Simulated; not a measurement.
At3+, configuration [Hg] 6p2.

Method: Dirac Kohn-Sham, LDA (Slater exchange, Perdew-Wang correlation), spin-unpolarised, spherical densities, finite nucleus; open shells fill j = l - 1/2 first; Fermi nuclear charge, rms radius 5.5391 fm; computed with a radial shooting solver on a logarithmic mesh with Libxc functionals.

Energy parts (hartree):
total: -22905.5745
kinetic: 26996.7745
electron-nucleus: -58168.0122
Hartree: 8668.2054
exchange-correlation: -402.5422

Orbitals (lengths in bohr, moments of r in powers of bohr):
[
 {"orbital": "1s1/2", "occ.": "2", "eigenvalue (hartree)": "-3514.250", "<1/r>": "107.1", "small-component weight": "1.06e-01"},
 {"orbital": "2s1/2", "occ.": "2", "eigenvalue (hartree)": "-637.4971", "<1/r>": "26.65", "small-component weight": "2.46e-02"},
 {"orbital": "2p1/2", "occ.": "2", "eigenvalue (hartree)": "-613.6312", "<1/r>": "26.63", "small-component weight": "2.47e-02"},
 {"orbital": "2p3/2", "occ.": "4", "eigenvalue (hartree)": "-518.1938", "<1/r>": "20.80", "small-component weight": "2.15e-02"},
 {"orbital": "3s1/2", "occ.": "2", "eigenvalue (hartree)": "-156.3231", "<1/r>": "9.757", "small-component weight": "8.33e-03"},
 {"orbital": "3p1/2", "occ.": "2", "eigenvalue (hartree)": "-145.4041", "<1/r>": "9.676", "small-component weight": "8.29e-03"},
 {"orbital": "3p3/2", "occ.": "4", "eigenvalue (hartree)": "-123.8944", "<1/r>": "8.145", "small-component weight": "7.35e-03"},
 {"orbital": "3d3/2", "occ.": "4", "eigenvalue (hartree)": "-105.9177", "<1/r>": "8.050", "small-component weight": "7.24e-03"},
 {"orbital": "3d5/2", "occ.": "6", "eigenvalue (hartree)": "-101.3902", "<1/r>": "7.717", "small-component weight": "7.00e-03"},
 {"orbital": "4s1/2", "occ.": "2", "eigenvalue (hartree)": "-37.60390", "<1/r>": "4.162", "small-component weight": "2.92e-03"},
 {"orbital": "4p1/2", "occ.": "2", "eigenvalue (hartree)": "-32.79875", "<1/r>": "4.056", "small-component weight": "2.83e-03"},
 {"orbital": "4p3/2", "occ.": "4", "eigenvalue (hartree)": "-27.41733", "<1/r>": "3.524", "small-component weight": "2.46e-03"},
 {"orbital": "4d3/2", "occ.": "4", "eigenvalue (hartree)": "-19.57721", "<1/r>": "3.334", "small-component weight": "2.26e-03"},
 {"orbital": "4d5/2", "occ.": "6", "eigenvalue (hartree)": "-18.57328", "<1/r>": "3.217", "small-component weight": "2.17e-03"},
 {"orbital": "4f5/2", "occ.": "6", "eigenvalue (hartree)": "-8.34452", "<1/r>": "2.906", "small-component weight": "1.81e-03"},
 {"orbital": "4f7/2", "occ.": "8", "eigenvalue (hartree)": "-8.10562", "<1/r>": "2.862", "small-component weight": "1.78e-03"},
 {"orbital": "5s1/2", "occ.": "2", "eigenvalue (hartree)": "-7.90335", "<1/r>": "1.774", "small-component weight": "8.41e-04"},
 {"orbital": "5p1/2", "occ.": "2", "eigenvalue (hartree)": "-6.17723", "<1/r>": "1.657", "small-component weight": "7.53e-04"},
 {"orbital": "5p3/2", "occ.": "4", "eigenvalue (hartree)": "-5.07039", "<1/r>": "1.461", "small-component weight": "6.34e-04"},
 {"orbital": "5d3/2", "occ.": "4", "eigenvalue (hartree)": "-2.60672", "<1/r>": "1.203", "small-component weight": "4.47e-04"},
 {"orbital": "5d5/2", "occ.": "6", "eigenvalue (hartree)": "-2.46049", "<1/r>": "1.160", "small-component weight": "4.21e-04"},
 {"orbital": "6s1/2", "occ.": "2", "eigenvalue (hartree)": "-1.72039", "<1/r>": "0.7013", "small-component weight": "1.70e-04"},
 {"orbital": "6p1/2", "occ.": "2", "eigenvalue (hartree)": "-1.29131", "<1/r>": "0.6099", "small-component weight": "1.31e-04"},
 {"orbital": "6p3/2", "occ.": "0", "eigenvalue (hartree)": "-1.13668", "<1/r>": "0.5465", "small-component weight": "1.09e-04"}
]

The highest occupied level is 6p1/2 at -35.138 eV. The density falls to 0.001 e/bohr^3 at r = 3.65 bohr.

Time and hardware: the run behind this needed 0.21 s of wall time on one thread (processor not recorded).
